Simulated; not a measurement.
Consider the ligand exchange at the Al–C bond: `C/C=[C](\N)[AlH2]` + HCl → `[AlH2][Cl]` + `C/C=C/N`.

Gas-phase electronic energies from the program, PBE0-D4/def2-TZVP geometries. CBS: MP2 limit from def2 TZ/QZ plus the TZ coupled-cluster correction, frozen cores. This one scheme is used for every species. Double bonds are as drawn, so ΔE can hold a change between cis and trans. DFT in def2-TZVPP. One conformer a species, not always the lowest.

```json
{"level": "ωB97M-V", "ΔE (eV)": "-1.63"}
{"level": "B2PLYP", "ΔE (eV)": "-1.67"}
```

What does CCSD(T)/CBS give? (Best estimate.)

The program gave: -1.63 eV. The listed levels differ from it by 0.00, -0.04 eV.

Largest T1 diagnostic among the species: 0.011.

At CCSD(T), def2-SVP lies −0.07 eV from the extrapolated value and def2-TZVPP +0.02 eV. From PBE to PBE0 (25 % exact exchange), in def2-TZVPP and without D4, ΔE moves by −0.06 eV.

CCSD(T)/CBS has its own doubt, a few kJ/mol and more with outer-core shells, so smaller differences from it don't rank the levels.

Wall-clock times of runs on species here: PBE0-D4/def2-TZVP vibrational analysis (4 runs), 1.5 s to 3.2 min each. They ran on 2 to 4 threads of Arm Neoverse V1 (where recorded). Some shared hosts; development build.
